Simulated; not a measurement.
All-electron atom: Cn in [Rn] 5f14 6d10 7s2 (a chosen configuration; the ground configuration is not known).

All-electron calculation, non-relativistic Kohn-Sham, exchange-only B88, spin-polarised, spherical densities, point nucleus; relativity is left out, which matters for an element this heavy. Program: a radial shooting solver on a logarithmic mesh with Libxc functionals.

Energy parts (eV):
total: -1113975.76
kinetic: 1113975.76
electron-nucleus: -2640785.78
Hartree: 429034.09
exchange: -16199.83

Orbitals (lengths in bohr, moments of r in powers of bohr; <r^-3> diverges for s and p1/2; r(max) is where P^2 peaks):
| orbital | occ. | eigenvalue (eV) | <r> | <r^-3> | <r^2> | r(max) |
|---|---|---|---|---|---|---|
| 1s | 2 | -151145.5 | 0.01348 | - | 0.0002428 | 0.008959 |
| 2s | 2 | -27286.32 | 0.05603 | - | 0.003674 | 0.04822 |
| 2p | 6 | -26570.52 | 0.04714 | 51980 | 0.002684 | 0.03723 |
| 3s | 2 | -7348.147 | 0.1374 | - | 0.02150 | 0.1288 |
| 3p | 6 | -6982.264 | 0.1297 | 12260 | 0.01942 | 0.1202 |
| 3d | 10 | -6297.743 | 0.1116 | 2279 | 0.01444 | 0.09290 |
| 4s | 2 | -2068.684 | 0.2836 | - | 0.09034 | 0.2739 |
| 4p | 6 | -1888.173 | 0.2805 | 3478 | 0.08894 | 0.2693 |
| 4d | 10 | -1548.544 | 0.2714 | 608.9 | 0.08435 | 0.2551 |
| 4f | 14 | -1069.670 | 0.2498 | 173.0 | 0.07168 | 0.2089 |
| 5s | 2 | -501.9947 | 0.5541 | - | 0.3423 | 0.5356 |
| 5p | 6 | -422.8994 | 0.5669 | 980.5 | 0.3598 | 0.5436 |
| 5d | 10 | -278.9960 | 0.5976 | 153.8 | 0.4035 | 0.5603 |
| 5f | 14 | -94.7048 | 0.6800 | 33.12 | 0.5349 | 0.5953 |
| 6s | 2 | -77.5476 | 1.164 | - | 1.508 | 1.080 |
| 6p | 6 | -51.4789 | 1.264 | 188.5 | 1.790 | 1.147 |
| 6d | 10 | -11.2827 | 1.672 | 18.16 | 3.247 | 1.367 |
| 7s | 2 | -4.1989 | 3.467 | - | 13.82 | 2.823 |

The highest occupied level is 7s at -4.199 eV. The density falls to 0.001 e/bohr^3 at r = 4.79 bohr. The electron density at the nucleus is 1.021e+06 e/bohr^3. Summed over all electrons, <r^2> = 91.13 bohr^2, which gives a Langevin (diamagnetic) susceptibility term of -72.2 x 10^-6 cm^3/mol. Virial ratio -V/T = 2.00000.

The run behind this took 0.52 s of wall time on one thread (processor not recorded).
